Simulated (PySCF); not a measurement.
Finite-field polarisability of N²⁺ (nitrogen, charge +2)

[He] 2s2 2p1, 2P determinant. Computed with PySCF 2.14 in aug-cc-pwCVTZ (7s6p4d2f, 59 functions), with the non-relativistic Hamiltonian (point nucleus). Frozen: 1s2. Energy changes in a uniform field (μhartree):

```json
{"axis": "x", "F (au)": "0.0084", "HF": "-99.444", "MP2": "-91.029", "CCSD": "-88.348", "CCSD(T)": "-88.280"}
{"axis": "x", "F (au)": "0.0168", "HF": "-397.748", "MP2": "-364.188", "CCSD": "-353.416", "CCSD(T)": "-353.144"}
{"axis": "y", "F (au)": "0.009", "HF": "-100.723", "MP2": "-95.076", "CCSD": "-91.468", "CCSD(T)": "-91.414"}
{"axis": "y", "F (au)": "0.018", "HF": "-402.856", "MP2": "-380.295", "CCSD": "-365.871", "CCSD(T)": "-365.654"}
```

By symmetry the remaining axis equals x.

Question: Derive α along x at CCSD(T) from the two fields.

Answer: With ΔE = −αF²/2 − γF⁴/24, α = −(16 ΔE(F) − ΔE(2F))/(6F²) = 2.502 bohr³.

Question: And the mean polarisability at each level?

Answer: The components xx, yy, zz at CCSD(T) are 2.502, 2.257, 2.502, the third axis being equal by symmetry to one of the two computed. Means: HF 2.708, MP2 2.503, CCSD 2.422, CCSD(T) 2.421 bohr³.
